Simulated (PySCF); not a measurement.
Here is a job for PySCF.
```python
from pyscf import gto, scf, dft

mol = gto.M(
    atom='''
O    -0.000000   -0.000000   -1.247879
Ge    0.000000    0.000000    0.381520
H    -0.000000   -0.000000   -2.225602
''',
    basis='sto-3g',
    charge=1,
    spin=0,
    verbose=4,
)

mf = dft.RKS(mol)
mf.xc = 'x3lyp'
mf.kernel()
```

**Question.** What does this run give for the HOMO energy, number of basis functions, nuclear repulsion energy?

**Answer.** 
The HOMO energy comes out as -13.04 eV. The number of basis functions is 24 and the nuclear repulsion energy is 93.9657 Eh.
